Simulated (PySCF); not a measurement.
C5H5, charge +1, singlet, geometry from GFN2-xTB (a state made from the parent by changing its charge); MN15/6-31G run with PySCF.

Input for PySCF:
```python
from pyscf import gto, scf, dft

mol = gto.Mole()
mol.atom = '''
    C     0.500745    0.818192   -0.329882
    C    -0.705862    1.170094   -0.088733
    C    -1.009651   -0.279132    0.338490
    C     0.262979   -1.107492    0.193110
    C     1.271335   -0.335880   -0.262403
    H    -1.359705    2.012629   -0.113411
    H    -1.348749   -0.270467    1.378817
    H    -1.802422   -0.671869   -0.305416
    H     0.292823   -2.155447    0.434830
    H     2.300774   -0.509533   -0.498311
'''
mol.basis = '6-31g'
mol.charge = 1
mol.spin = 0
mol.verbose = 4
mol.build()

mf = dft.RKS(mol)
mf.xc = 'mn15'
mf.grids.radi_method = dft.radi.delley
mf.kernel()
mf.analyze()
```

Q: What does PySCF print? Leave out banner, timings and long lists.

A: 
```
PySCF version 2.14.0

[INPUT] verbose = 4
[INPUT] num. atoms = 10
[INPUT] num. electrons = 34
[INPUT] charge = 1
[INPUT] spin (= nelec alpha-beta = 2S) = 0
[INPUT] symmetry False subgroup None
[INPUT] Mole.unit = angstrom
[INPUT] Symbol           X                Y                Z      unit          X                Y                Z       unit  Magmom
[INPUT]  1 C      0.500745000000   0.818192000000  -0.329882000000 AA    0.946270908245   1.546158797310  -0.623386633424 Bohr   0.0
[INPUT]  2 C     -0.705862000000   1.170094000000  -0.088733000000 AA   -1.333885861738   2.211157199997  -0.167681068211 Bohr   0.0
[INPUT]  3 C     -1.009651000000  -0.279132000000   0.338490000000 AA   -1.907963871393  -0.527483032602   0.639653395904 Bohr   0.0
[INPUT]  4 C      0.262979000000  -1.107492000000   0.193110000000 AA    0.496958286512  -2.092856565147   0.364925011915 Bohr   0.0
[INPUT]  5 C      1.271335000000  -0.335880000000  -0.262403000000 AA    2.402474962574  -0.634721210719  -0.495869804264 Bohr   0.0
[INPUT]  6 H     -1.359705000000   2.012629000000  -0.113411000000 AA   -2.569470060202   3.803317600357  -0.214315729513 Bohr   0.0
[INPUT]  7 H     -1.348749000000  -0.270467000000   1.378817000000 AA   -2.548766220781  -0.511108555733   2.605586505894 Bohr   0.0
[INPUT]  8 H     -1.802422000000  -0.671869000000  -0.305416000000 AA   -3.406083940891  -1.269648401585  -0.577152594060 Bohr   0.0
[INPUT]  9 H      0.292823000000  -2.155447000000   0.434830000000 AA    0.553355272974  -4.073204506015   0.821709610745 Bohr   0.0
[INPUT] 10 H      2.300774000000  -0.509533000000  -0.498311000000 AA    4.347832734520  -0.962877821428  -0.941671314858 Bohr   0.0

nuclear repulsion = 150.763288515988
number of shells = 35
number of NR pGTOs = 130
number of NR cGTOs = 55
basis = 6-31g
ecp = {}

******** <class 'pyscf.dft.rks.RKS'> ********
method = RKS
initial guess = minao
damping factor = 0
level_shift factor = 0
DIIS = <class 'pyscf.scf.diis.CDIIS'>
diis_start_cycle = 1
diis_space = 8
diis_damp = 0
SCF conv_tol = 1e-09
SCF conv_tol_grad = None
SCF max_cycles = 50
direct_scf = True
direct_scf_tol = 1e-13
XC library pyscf.dft.libxc version 7.1.2
    S. Lehtola, C. Steigemann, M. J. T. Oliveira, and M. A. L. Marques,  SoftwareX 7, 1–5 (2018)
XC functionals = mn15
    H. S. Yu, X. He, S. L. Li, and D. G. Truhlar,  Chem. Sci. 7, 5032–5051 (2016)
    H. S. Yu, X. He, S. L. Li, and D. G. Truhlar,  Chem. Sci. 7, 5032–5051 (2016)
radial grids: B. Delley radial grids. Ref. JCP 104, 9848 (1996); DOI:10.1063/1.471749. log2 algorithm
becke partition: Becke, JCP 88, 2547 (1988); DOI:10.1063/1.454033
pruning grids: <function nwchem_prune>
grids dens level: 3
symmetrized grids: False
atomic radii adjust function: <function treutler_atomic_radii_adjust>
small_rho_cutoff = 0
Set gradient conv threshold to 3.16228e-05
Initial guess from minao.
tot grids = 127192
init E= -194.182932307732
  HOMO = -0.257611509513674  LUMO = -0.129044270370067  gap/eV = 3.49849
cycle= 1 E= -192.766108371993  delta_E= 1.42  |g|= 0.311  |ddm|= 3.05
  HOMO = -0.532390431228123  LUMO = -0.383057210434117  gap/eV = 4.06356
cycle= 2 E= -192.761540294143  delta_E= 0.00457  |g|= 0.381  |ddm|= 0.809
  HOMO = -0.518300367534537  LUMO = -0.315391287700565  gap/eV = 5.52144
cycle= 3 E= -192.797971730161  delta_E= -0.0364  |g|= 0.0817  |ddm|= 0.375
  HOMO = -0.51083896440913  LUMO = -0.308136652528159  gap/eV = 5.51581
cycle= 4 E= -192.799510717059  delta_E= -0.00154  |g|= 0.0347  |ddm|= 0.113
  HOMO = -0.510440440010496  LUMO = -0.309531819161235  gap/eV = 5.46700
cycle= 5 E= -192.799839645996  delta_E= -0.000329  |g|= 0.00536  |ddm|= 0.0385
  HOMO = -0.511538823179513  LUMO = -0.310006866769966  gap/eV = 5.48396
cycle= 6 E= -192.799847807317  delta_E= -8.16e-06  |g|= 0.00128  |ddm|= 0.00643
  HOMO = -0.511364023901312  LUMO = -0.309876841579376  gap/eV = 5.48275
cycle= 7 E= -192.799848408808  delta_E= -6.01e-07  |g|= 0.00032  |ddm|= 0.00219
  HOMO = -0.511343376132614  LUMO = -0.309855168984459  gap/eV = 5.48277
cycle= 8 E= -192.799848451126  delta_E= -4.23e-08  |g|= 0.000147  |ddm|= 0.000487
  HOMO = -0.511354929866654  LUMO = -0.309866688108984  gap/eV = 5.48277
cycle= 9 E= -192.799848460121  delta_E= -8.99e-09  |g|= 3.3e-05  |ddm|= 0.000279
  HOMO = -0.51135502464388  LUMO = -0.309862009573817  gap/eV = 5.48290
cycle= 10 E= -192.799848460415  delta_E= -2.94e-10  |g|= 2.9e-05  |ddm|= 6.26e-05
  HOMO = -0.511353179368451  LUMO = -0.30986267853287  gap/eV = 5.48284
Extra cycle  E= -192.799848460148  delta_E= 2.67e-10  |g|= 4.31e-05  |ddm|= 6.38e-05
converged SCF energy = -192.799848460148
**** SCF Summaries ****
Total Energy =                        -192.799848460147672
Nuclear Repulsion Energy =             150.763288515988421
One-electron Energy =                 -547.914985033637890
Two-electron Energy =                  204.351848057501826
Two-electron Coulomb Energy =          232.719217883191817
DFT Exchange-Correlation Energy =      -28.367369825689998
HOMO-LUMO gap [eV] =                     5.482835797600131
**** MO energy ****
MO #1   energy= -10.39830725042    occ= 2
MO #2   energy= -10.3217953586029  occ= 2
MO #3   energy= -10.3177938274286  occ= 2
MO #4   energy= -10.3088280105854  occ= 2
MO #5   energy= -10.3080234925032  occ= 2
MO #6   energy= -1.21989593580427  occ= 2
MO #7   energy= -1.04710662486492  occ= 2
MO #8   energy= -0.981703951755202 occ= 2
MO #9   energy= -0.844318937552763 occ= 2
MO #10  energy= -0.824051373085605 occ= 2
MO #11  energy= -0.757163561834996 occ= 2
MO #12  energy= -0.738662446330446 occ= 2
MO #13  energy= -0.735745630792963 occ= 2
MO #14  energy= -0.651143432935677 occ= 2
MO #15  energy= -0.645859228151467 occ= 2
MO #16  energy= -0.61088350635137  occ= 2
MO #17  energy= -0.511353179368451 occ= 2
MO #18  energy= -0.30986267853287  occ= 0
MO #19  energy= -0.222326674087923 occ= 0
MO #20  energy= -0.119483550793839 occ= 0
MO #21  energy= -0.0398297665698704 occ= 0
MO #22  energy= -0.0157925021079186 occ= 0
MO #23  energy= -0.00624050974487722 occ= 0
MO #24  energy= 0.00401039102913625 occ= 0
MO #25  energy= 0.010204996620093  occ= 0
 ** Mulliken pop on meta-lowdin orthogonal AOs  **
 ** Mulliken pop  **
 ** Mulliken atomic charges  **
charge of    0C =      0.32999
charge of    1C =     -0.08702
charge of    2C =     -0.12917
charge of    3C =     -0.01623
charge of    4C =     -0.10258
charge of    5H =      0.22077
charge of    6H =      0.19897
charge of    7H =      0.19897
charge of    8H =      0.18359
charge of    9H =      0.20271

WARN: System has nonzero charge 1; the dipole moment is origin-dependent.
Location of origin: [0. 0. 0.]

Dipole moment(X, Y, Z, Debye): -0.57379,  0.46402,  0.04399
```
